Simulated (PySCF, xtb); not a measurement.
Al(H)(OMe)(SMe) (C₂H₇AlOS), SMILES C[O][AlH][S]C.

xtb with GFN2-xTB at its own geometry gives an orbital gap of 3.64 eV and a dipole moment of 3.40 D.

Coordinates come from a ωB97X-D3(BJ)/def2-SVP optimisation. The structure was generated by enumeration; whether it is a known compound was not checked. The values are those of a single conformer.

Task: What does r2SCAN/def2-TZVP run with PySCF give? (The exact figures need the calculation; the answer reports its results.)

Result: gap 5.22 eV (levels -6.10 and -0.88 eV), dipole 1.85 D.
